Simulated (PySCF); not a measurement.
PySCF job for Al(Me)(SH)2 (CH5AlS2), SMILES [CH3][Al]([SH])[SH], PBE0/def2-TZVP. Geometry: PBE0-D3(BJ)/def2-SVP. Other conformers were not sampled.

```python
import numpy as np
from pyscf import gto, scf, dft, lo
from pyscf.data import radii
from pyscf.prop.polarizability import rks as pol

mol = gto.M(
    atom='''
    Al    0.36005259   -0.06552221   -0.02464415
    C     2.25649930   -0.45824449   -0.16082190
    H     2.41047053   -1.53732153   -0.32938350
    H     2.79520888   -0.19048095    0.76171968
    H     2.72513083    0.07603171   -1.00209413
    S    -0.62939624   -0.18477965    1.92847172
    H    -1.86655574    0.12318219    1.48275805
    S    -0.76563441    0.46802766   -1.82903040
    H    -1.96344350    0.59787583   -1.21875579
    ''',
    basis='def2-TZVP',
    charge=0,
    spin=0,
    max_memory=1600,
    verbose=4,
)
mf = dft.RKS(mol, xc='pbe0').density_fit(auxbasis='def2-universal-jkfit')
mf.grids.level = 3
mf.conv_tol = 1e-10
mf.max_cycle = 100
mf.kernel()
mf.analyze()

# [left out here: the lines that compute and print the populations, bond orders and multipoles]
```

Program output:

```
PySCF version 2.14.0

[INPUT] verbose = 4
[INPUT] num. atoms = 9
[INPUT] num. electrons = 56
[INPUT] charge = 0
[INPUT] spin (= nelec alpha-beta = 2S) = 0
[INPUT] symmetry False subgroup None
[INPUT] Mole.unit = angstrom
[INPUT] Symbol           X                Y                Z      unit          X                Y                Z       unit  Magmom
[INPUT]  1 Al     0.360052590000  -0.065522210000  -0.024644150000 AA    0.680400785540  -0.123819031976  -0.046570694073 Bohr   0.0
[INPUT]  2 C      2.256499300000  -0.458244490000  -0.160821900000 AA    4.264165677273  -0.865956584191  -0.303909345832 Bohr   0.0
[INPUT]  3 H      2.410470530000  -1.537321530000  -0.329383500000 AA    4.555129133035  -2.905116657097  -0.622444604951 Bohr   0.0
[INPUT]  4 H      2.795208880000  -0.190480950000   0.761719680000 AA    5.282179244152  -0.359956827447   1.439441578891 Bohr   0.0
[INPUT]  5 H      2.725130830000   0.076031710000  -1.002094130000 AA    5.149750922309   0.143679108682  -1.893683456734 Bohr   0.0
[INPUT]  6 S     -0.629396240000  -0.184779650000   1.928471720000 AA   -1.189386517431  -0.349182931893   3.644283389769 Bohr   0.0
[INPUT]  7 H     -1.866555740000   0.123182190000   1.482758050000 AA   -3.527279144835   0.232780602524   2.802006623494 Bohr   0.0
[INPUT]  8 S     -0.765634410000   0.468027660000  -1.829030400000 AA   -1.446839346443   0.884444096121  -3.456366529504 Bohr   0.0
[INPUT]  9 H     -1.963443500000   0.597875830000  -1.218755790000 AA   -3.710370476057   1.129821575197  -2.303114655828 Bohr   0.0

nuclear repulsion = 240.606904994653
number of shells = 70
number of NR pGTOs = 275
number of NR cGTOs = 172
basis = def2-TZVP
ecp = {}


[settings echo left out]
init E= -1079.65755884584
  HOMO = -0.309789689379135  LUMO = -0.0552359101909062  gap/eV = 6.92676
cycle= 1 E= -1079.57993848016  delta_E= 0.0776  |g|= 0.444  |ddm|= 2.28
  HOMO = -0.242948947438566  LUMO = -0.0129245068409842  gap/eV = 6.25928
[...]
MO #99  energy= 1.53102210389303   occ= 0
MO #100 energy= 1.55824082179159   occ= 0
MO #101 energy= 1.57100231999197   occ= 0
MO #102 energy= 1.58164816799932   occ= 0
MO #103 energy= 1.59598191925104   occ= 0
MO #104 energy= 1.59736119170767   occ= 0
MO #105 energy= 1.62680589618934   occ= 0
MO #106 energy= 1.62882851674084   occ= 0
MO #107 energy= 1.66052249316691   occ= 0
MO #108 energy= 1.66407651787282   occ= 0
MO #109 energy= 1.70690935301165   occ= 0
MO #110 energy= 1.75571703751486   occ= 0
MO #111 energy= 1.75858455640259   occ= 0
MO #112 energy= 1.77816104038827   occ= 0
MO #113 energy= 1.78572578608381   occ= 0
MO #114 energy= 1.79919313419957   occ= 0
MO #115 energy= 1.81315952431646   occ= 0
MO #116 energy= 1.82626565542767   occ= 0
MO #117 energy= 1.851042250018     occ= 0
MO #118 energy= 1.87103488587375   occ= 0
MO #119 energy= 1.89335764616359   occ= 0
MO #120 energy= 1.92084733874844   occ= 0
MO #121 energy= 1.95185092603856   occ= 0
MO #122 energy= 1.95483074896063   occ= 0
MO #123 energy= 2.02129964886      occ= 0
MO #124 energy= 2.02574898870639   occ= 0
MO #125 energy= 2.08082136612554   occ= 0
MO #126 energy= 2.1247740138386    occ= 0
MO #127 energy= 2.13798459898875   occ= 0
MO #128 energy= 2.16980211027145   occ= 0
MO #129 energy= 2.17760593080711   occ= 0
MO #130 energy= 2.19569999103229   occ= 0
MO #131 energy= 2.24054583435474   occ= 0
MO #132 energy= 2.25051158894969   occ= 0
MO #133 energy= 2.32383193786885   occ= 0
MO #134 energy= 2.33666059478936   occ= 0
MO #135 energy= 2.3602630333823    occ= 0
MO #136 energy= 2.37901665227577   occ= 0
MO #137 energy= 2.38210444714114   occ= 0
MO #138 energy= 2.57093604262031   occ= 0
MO #139 energy= 2.57963465109317   occ= 0
MO #140 energy= 2.59222006322456   occ= 0
MO #141 energy= 2.61635711340769   occ= 0
MO #142 energy= 2.62487020565785   occ= 0
MO #143 energy= 2.74101427765775   occ= 0
MO #144 energy= 2.76922174554104   occ= 0
MO #145 energy= 2.86974309141714   occ= 0
MO #146 energy= 2.93421398641938   occ= 0
MO #147 energy= 2.94548714059946   occ= 0
MO #148 energy= 3.16487795828179   occ= 0
MO #149 energy= 3.19608551042539   occ= 0
MO #150 energy= 3.19794335699551   occ= 0
MO #151 energy= 3.26212952432722   occ= 0
MO #152 energy= 3.31234743553052   occ= 0
MO #153 energy= 3.35827703792845   occ= 0
MO #154 energy= 3.55054090114428   occ= 0
MO #155 energy= 3.57469193397301   occ= 0
MO #156 energy= 3.58816970293472   occ= 0
MO #157 energy= 4.23678961420193   occ= 0
MO #158 energy= 4.2460776098701    occ= 0
MO #159 energy= 4.35077100554089   occ= 0
MO #160 energy= 7.85128654085176   occ= 0
MO #161 energy= 8.8965628244374    occ= 0
MO #162 energy= 8.9066520963332    occ= 0
MO #163 energy= 8.99693393977497   occ= 0
MO #164 energy= 9.04787705390549   occ= 0
MO #165 energy= 9.17966930286121   occ= 0
MO #166 energy= 9.19848604324894   occ= 0
MO #167 energy= 9.25287963956893   occ= 0
MO #168 energy= 9.56286839058148   occ= 0
MO #169 energy= 9.63631379828256   occ= 0
MO #170 energy= 18.6860788041449   occ= 0
MO #171 energy= 18.8013211906203   occ= 0
MO #172 energy= 22.226523379875    occ= 0
 ** Mulliken pop on meta-lowdin orthogonal AOs  **
 ** Mulliken pop  **
pop of  0 Al 1s           1.99997
pop of  0 Al 2s           1.99953
pop of  0 Al 3s           0.83308
pop of  0 Al 4s           0.00622
pop of  0 Al 5s           0.00019
pop of  0 Al 2px          1.99986
pop of  0 Al 2py          1.99982
pop of  0 Al 2pz          1.99985
pop of  0 Al 3px          0.53793
pop of  0 Al 3py          0.34453
pop of  0 Al 3pz          0.50235
pop of  0 Al 4px          0.00708
pop of  0 Al 4py          0.00195
pop of  0 Al 4pz          0.01271
pop of  0 Al 5px          0.00067
pop of  0 Al 5py          0.00030
pop of  0 Al 5pz          0.00137
pop of  0 Al 6px          0.00023
pop of  0 Al 6py          0.00005
pop of  0 Al 6pz          0.00019
pop of  0 Al 3dxy         0.00541
pop of  0 Al 3dyz         0.01050
pop of  0 Al 3dz^2        0.00560
pop of  0 Al 3dxz         0.00628
pop of  0 Al 3dx2-y2      0.00427
pop of  0 Al 4dxy         0.00039
pop of  0 Al 4dyz         0.00039
pop of  0 Al 4dz^2        0.00238
pop of  0 Al 4dxz         0.00221
pop of  0 Al 4dx2-y2      0.00044
pop of  0 Al 4f-3         0.00060
pop of  0 Al 4f-2         0.00045
pop of  0 Al 4f-1         0.00049
pop of  0 Al 4f+0         0.00036
pop of  0 Al 4f+1         0.00124
pop of  0 Al 4f+2         0.00043
pop of  0 Al 4f+3         0.00061
pop of  1 C 1s            1.99990
pop of  1 C 2s            1.08722
pop of  1 C 3s            0.00107
pop of  1 C 4s            0.00301
pop of  1 C 5s            0.00023
pop of  1 C 2px           1.28315
pop of  1 C 2py           1.13750
pop of  1 C 2pz           1.13326
pop of  1 C 3px           0.00206
pop of  1 C 3py           0.00088
pop of  1 C 3pz           0.00134
pop of  1 C 4px           0.00029
pop of  1 C 4py           0.00014
pop of  1 C 4pz           0.00043
pop of  1 C 3dxy          0.00015
pop of  1 C 3dyz          0.00078
pop of  1 C 3dz^2         0.00096
pop of  1 C 3dxz          0.00033
pop of  1 C 3dx2-y2       0.00079
pop of  1 C 4dxy          0.00038
pop of  1 C 4dyz          0.00008
pop of  1 C 4dz^2         0.00009
pop of  1 C 4dxz          0.00054
pop of  1 C 4dx2-y2       0.00025
pop of  1 C 4f-3          0.00038
pop of  1 C 4f-2          0.00003
pop of  1 C 4f-1          0.00049
pop of  1 C 4f+0          0.00004
pop of  1 C 4f+1          0.00063
pop of  1 C 4f+2          0.00014
pop of  1 C 4f+3          0.00020
pop of  2 H 1s            0.85467
pop of  2 H 2s            0.00366
pop of  2 H 3s            0.00202
pop of  2 H 2px           0.00026
pop of  2 H 2py           0.00057
pop of  2 H 2pz           0.00005
pop of  3 H 1s            0.85655
pop of  3 H 2s            0.00379
pop of  3 H 3s            0.00206
pop of  3 H 2px           0.00033
pop of  3 H 2py           0.00008
pop of  3 H 2pz           0.00043
pop of  4 H 1s            0.85666
pop of  4 H 2s            0.00379
pop of  4 H 3s            0.00206
pop of  4 H 2px           0.00030
pop of  4 H 2py           0.00018
pop of  4 H 2pz           0.00036
pop of  5 S 1s            1.99999
pop of  5 S 2s            1.99974
pop of  5 S 3s            1.69043
pop of  5 S 4s            0.00150
pop of  5 S 5s            0.00017
pop of  5 S 2px           1.99988
pop of  5 S 2py           1.99993
pop of  5 S 2pz           1.99991
pop of  5 S 3px           1.19004
pop of  5 S 3py           1.80451
pop of  5 S 3pz           1.61710
pop of  5 S 4px           0.00874
pop of  5 S 4py           0.00138
pop of  5 S 4pz           0.00069
pop of  5 S 5px           0.00020
pop of  5 S 5py           0.00029
pop of  5 S 5pz           0.00053
pop of  5 S 6px           0.00025
pop of  5 S 6py           0.00007
pop of  5 S 6pz           0.00010
pop of  5 S 3dxy          0.00146
pop of  5 S 3dyz          0.00534
pop of  5 S 3dz^2         0.00777
pop of  5 S 3dxz          0.00817
pop of  5 S 3dx2-y2       0.00423
pop of  5 S 4dxy          0.00010
pop of  5 S 4dyz          0.00036
pop of  5 S 4dz^2         0.00082
pop of  5 S 4dxz          0.00014
pop of  5 S 4dx2-y2       0.00038
pop of  5 S 4f-3          0.00034
pop of  5 S 4f-2          0.00009
pop of  5 S 4f-1          0.00014
pop of  5 S 4f+0          0.00006
pop of  5 S 4f+1          0.00035
pop of  5 S 4f+2          0.00046
pop of  5 S 4f+3          0.00027
pop of  6 H 1s            0.87350
pop of  6 H 2s            0.00690
pop of  6 H 3s            0.00118
pop of  6 H 2px           0.00337
pop of  6 H 2py           0.00103
pop of  6 H 2pz           0.00089
pop of  7 S 1s            1.99999
pop of  7 S 2s            1.99974
pop of  7 S 3s            1.69046
pop of  7 S 4s            0.00150
pop of  7 S 5s            0.00017
pop of  7 S 2px           1.99988
pop of  7 S 2py           1.99993
pop of  7 S 2pz           1.99991
pop of  7 S 3px           1.19878
pop of  7 S 3py           1.80911
pop of  7 S 3pz           1.60358
pop of  7 S 4px           0.00872
pop of  7 S 4py           0.00138
pop of  7 S 4pz           0.00071
pop of  7 S 5px           0.00021
pop of  7 S 5py           0.00030
pop of  7 S 5pz           0.00051
pop of  7 S 6px           0.00025
pop of  7 S 6py           0.00007
pop of  7 S 6pz           0.00010
pop of  7 S 3dxy          0.00039
pop of  7 S 3dyz          0.00569
pop of  7 S 3dz^2         0.00622
pop of  7 S 3dxz          0.01061
pop of  7 S 3dx2-y2       0.00407
pop of  7 S 4dxy          0.00009
pop of  7 S 4dyz          0.00038
pop of  7 S 4dz^2         0.00073
pop of  7 S 4dxz          0.00021
pop of  7 S 4dx2-y2       0.00039
pop of  7 S 4f-3          0.00026
pop of  7 S 4f-2          0.00016
pop of  7 S 4f-1          0.00018
pop of  7 S 4f+0          0.00005
pop of  7 S 4f+1          0.00016
pop of  7 S 4f+2          0.00059
pop of  7 S 4f+3          0.00032
pop of  8 H 1s            0.87351
pop of  8 H 2s            0.00690
pop of  8 H 3s            0.00118
pop of  8 H 2px           0.00320
pop of  8 H 2py           0.00090
pop of  8 H 2pz           0.00119
 [note: PySCF takes these on meta-Lowdin orbitals]
 ** Mulliken atomic charges  **
charge of    0Al =      0.71008
charge of    1C =     -0.65674
charge of    2H =      0.13878
charge of    3H =      0.13676
charge of    4H =      0.13665
charge of    5S =     -0.34596
charge of    6H =      0.11312
charge of    7S =     -0.34581
charge of    8H =      0.11312
Dipole moment(X, Y, Z, Debye):  0.02083, -0.03288, -0.00643
Mulliken charges [ 0.5151 -0.6125  0.15    0.1524  0.1525 -0.3392  0.1603 -0.3388  0.1602] spin [0. 0. 0. 0. 0. 0. 0. 0. 0.]
lowdin charges [-0.4309 -0.5015  0.1461  0.1439  0.1438  0.18    0.0693  0.1801  0.0693] spin [0. 0. 0. 0. 0. 0. 0. 0. 0.]
meta_lowdin charges [ 0.7101 -0.6567  0.1388  0.1368  0.1366 -0.346   0.1131 -0.3458  0.1131] spin [0. 0. 0. 0. 0. 0. 0. 0. 0.]
IAO charges [ 0.8485 -0.8187  0.1667  0.1649  0.1648 -0.3698  0.1066 -0.3696  0.1066] spin [0. 0. 0. 0. 0. 0. 0. 0. 0.]
bond order Al1-C2: Mayer 1.014, Wiberg (Lowdin) 1.210
bond order Al1-H3: Mayer 0.027, Wiberg (Lowdin) 0.118
bond order C2-H3: Mayer 0.935, Wiberg (Lowdin) 0.881
bond order Al1-H4: Mayer 0.020, Wiberg (Lowdin) 0.114
bond order C2-H4: Mayer 0.939, Wiberg (Lowdin) 0.885
bond order Al1-H5: Mayer 0.019, Wiberg (Lowdin) 0.114
bond order C2-H5: Mayer 0.939, Wiberg (Lowdin) 0.885
bond order Al1-S6: Mayer 1.200, Wiberg (Lowdin) 1.774
bond order Al1-H7: Mayer 0.021, Wiberg (Lowdin) 0.123
bond order S6-H7: Mayer 0.931, Wiberg (Lowdin) 0.983
bond order Al1-S8: Mayer 1.200, Wiberg (Lowdin) 1.774
bond order Al1-H9: Mayer 0.021, Wiberg (Lowdin) 0.123
bond order S8-H9: Mayer 0.931, Wiberg (Lowdin) 0.983
dipole / D [ 0.0208 -0.0329 -0.0064] traceless quadrupole (Buckingham) / D A [[ 8.7789 -1.3548 -0.9066]
 [-1.3548  0.6968  1.876 ]
 [-0.9066  1.876  -9.4757]]
ESP charges [ 0.4409 -0.1028  0.0236  0.0302  0.0323 -0.3847  0.1727 -0.3853  0.1731]
Isotropic polarizability 76.6065405911
Polarizability anisotropy 24.7537481224
```

Self-consistency was reached.

Cost: about 50 core-seconds (a rough figure).
